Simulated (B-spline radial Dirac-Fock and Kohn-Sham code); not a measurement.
## Auger decay of the 3d3/2 hole in Ra⁷⁺

System: Ra⁷⁺, configuration [Xe] 4f14 5d10 6s2 6p1.

Input file task.json (cfg lists n, l and occupation; rrms is the nuclear radius in fm):

```json
{"items": [{
  "Z": 88,
  "q": 7,
  "cfg": [[1, 0, 2], [2, 0, 2], [2, 1, 6], [3, 0, 2], [3, 1, 6], [3, 2, 10], [4, 0, 2], [4, 1, 6], [4, 2, 10], [4, 3, 14], [5, 0, 2], [5, 1, 6], [5, 2, 10], [6, 0, 2], [6, 1, 1]],
  "A": 226,
  "rrms": 5.7211,
  "do": ["binding", "quiet", "decay"],
  "holes": ["K", "L1", "L2", "L3", "M1", "M2", "M3", "M4", "M5", "N1", "N2", "N3", "N4", "N5", "N6", "N7"]
}]}
```

Command: `python xray_run.py task.json out`

These are calculated numbers from a radial finite-basis atomic code; the model is one-electron (LDA, Dirac) transition rates at Dirac-Fock energies. Kinetic energies are configuration averages from the vacuum level; the two-hole energies are estimated from single-hole states.

| transition | kinetic energy (eV) | width (meV) | share (%) |
| --- | --- | --- | --- |
| M4-N1N4 | 1260.7 | 98.0 | 3.3 |
| M4-N2N4 | 1415.9 | 88.2 | 3.0 |
| M4-N3N4 | 1591.9 | 172 | 5.8 |
| M4-N1N6 | 1613.8 | 52.3 | 1.8 |
| M4-N2N6 | 1766.3 | 36.9 | 1.2 |
| M4-N2N7 | 1772.7 | 19.1 | 0.6 |
| M4-N4N4 | 1835.2 | 160 | 5.4 |
| M4-N4N5 | 1868.1 | 315 | 10.6 |
| M4-N3O4 | 2180.0 | 20.7 | 0.7 |
| M4-N4N6 | 2192.1 | 193 | 6.5 |
| M4-N4N7 | 2196.9 | 229 | 7.7 |
| M4-N5N6 | 2222.6 | 225 | 7.6 |
| M4-N4O1 | 2232.4 | 21.3 | 0.7 |
| M4-N4O2 | 2292.2 | 19.8 | 0.7 |
| M4-N4O3 | 2332.8 | 37.4 | 1.3 |
| M4-N4O4 | 2423.9 | 47.4 | 1.6 |
| M4-N4O5 | 2429.5 | 54.3 | 1.8 |
| M4-N5O4 | 2456.7 | 38.0 | 1.3 |
| M4-N6N6 | 2543.9 | 220 | 7.4 |
| M4-N6N7 | 2550.9 | 634 | 21.3 |
| M4-N7N7 | 2559.9 | 13.1 | 0.4 |
| M4-N6O4 | 2778.1 | 25.5 | 0.9 |
| M4-N6O5 | 2784.0 | 36.9 | 1.2 |
| M4-N7O4 | 2785.9 | 25.1 | 0.8 |

The listed channels hold 94 % of the non-radiative rate. Summed by principal shells, of 2.97 eV in all: MNN 85.6 %, MNO 13.1 %, MOO 0.7 %, MNP 0.4 %.
